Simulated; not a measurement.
Ligand exchange: Sn(CH3)F3 + GaH2F → SnF4 + GaH2(CH3)

Species: Sn(CH3)F3, singlet; GaH2F `[F][GaH2]`, singlet; SnF4 `[F][Sn]([F])([F])[F]`, singlet; GaH2(CH3), singlet. The partners trade CH3 for F: Sn–CH3 and Ga–F bonds give way to Sn–F and Ga–CH3.

Shapes, held fixed at every level: PBE0-D4/def2-TZVP. Programs: an electronic-structure code. Electronic energies: no zero-point or thermal term.

```tsv
level	kind	ΔE (kJ/mol)	less CCSD(T)/def2-TZVPP	core time (sum over the molecules)
SPW92/def2-TZVPP	LDA	+102.3	+2.4	9.6 s
PBE-D4/def2-TZVPP	GGA	+96.8	-3.1	18 s
r2SCAN0-D4/def2-TZVPP	global hybrid	+100.0	+0.1	33 s
B2PLYP/def2-TZVPP	double hybrid	+101.5	+1.6	38 s
CCSD(T)/def2-SVP	coupled cluster or CI	+105.0	+5.1	43 s
CCSD/def2-SVP	coupled cluster or CI	+106.0	+6.1	–
CCSD(T)/def2-TZVPP	coupled cluster or CI	+99.9	0.0	14 min
```

The highest level, CCSD(T)/def2-TZVPP, gives ΔE = +99.9 kJ/mol; the levels span +96.8 to +106.0. The column of differences is taken from that level and isn't an error. No measured value is set beside it here. For atoms past krypton def2 sets carry core potentials with scalar relativity. Relativity is left out for Ga. Outer-core shells of Ga, Sn are correlated, in sets that cover them unevenly. Core time is wall time times threads, on shared x86 and Arm servers, and rough.

Cost: 27 timed runs behind this (inputs of 4 to 8 atoms) took 0.75 s to 2.6 min of wall time each (median 3 s), on 2 to 4 threads (processor not recorded). Of these: PBE-D4/def2-TZVPP single point (4 runs), 1.4 to 2.5 s each; PBE0-D4/def2-TZVP vibrational analysis (3 runs), 27 to 87 s each. The times give a sense of scale, and aren't a controlled comparison. The program was a development build.
